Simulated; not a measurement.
`[SiH3]N[SiH2][GaH2]` → `N[SiH2][GaH2]` + `[SiH2]` at 400 K and 1 bar (silylene loss).

Isolated molecules relaxed with PBE0-D4/def2-TZVP; ΔE leaves out vibrations. CCSD(T)/CBS adds triple-zeta CCSD(T) − MP2 to the extrapolated MP2 energy (def2 sets, frozen cores). This one scheme is used for every species. For Ga outer-core shells are correlated without core-valence functions, which leaves a few kJ/mol of doubt a bond. Scalar relativity is left out up to krypton. Each species was taken in one conformer, which may not be the lowest.

```
              species  CCSD(T)/CBS energy (Eh)  H − E (kJ/mol)  S (J/(mol·K))
`[SiH3]N[SiH2][GaH2]`              -2561.63827           228.7          428.4
      `N[SiH2][GaH2]`              -2271.33200           178.4          370.7
             `[SiH2]`               -290.19011            44.2          218.1
```

H − E and S are ideal-gas, rigid-rotor, harmonic terms from PBE0-D4/def2-TZVP, for one conformer and one mirror image of each species. 1 Eh = 2625.50 kJ/mol, R = 8.31446 J/(mol·K).

By hand: ΔE, ΔH, ΔS and ΔG.

ΔE = (-2271.33200) + (-290.19011) − (-2561.63827) = 0.11616 Eh = 305.0 kJ/mol. Δ(H − E) = 178.4 + 44.2 − 228.7 = -6.1, so ΔH = 298.9 kJ/mol. ΔS = 370.7 + 218.1 − 428.4 = 160.4 J/(mol·K). ΔG = 298.9 − 400 × (160.4)/1000 = 234.7 kJ/mol.

By hand: the equilibrium constant, and the temperature at which ΔG would vanish if ΔH and ΔS stayed fixed.

log₁₀ K = −ΔG/(RT ln 10) = -30.6. ΔG = 0 at ΔH/ΔS = 1863 K.

The number of gas molecules changes by +1, which sets the sign of ΔS. A doubt of 5 kJ/mol in ΔE shifts log₁₀ K by 0.7 here. Other conformers and mirror images would add mixing entropy, several J/(mol·K) or more a flexible species. Modes under 60 cm⁻¹, often nearly free rotors, make the harmonic entropy too high. These are equilibria of isolated gas molecules and say nothing of rates. Largest T1 diagnostic: 0.014 (customary marks: 0.02 for closed shells, 0.045 for open ones).

Wall times of runs on species here (3 to 12 atoms): PBE0-D4/def2-TZVP relaxation (3 runs), 1.3 s to 2.3 min each; PBE0-D4/def2-TZVP vibrational analysis (3 runs), 0.9 s to 4 min each. They ran on 2 to 4 threads of Arm Neoverse V1 or Arm Neoverse V2 (where recorded). Some hosts were shared with other jobs. The program was a development build.
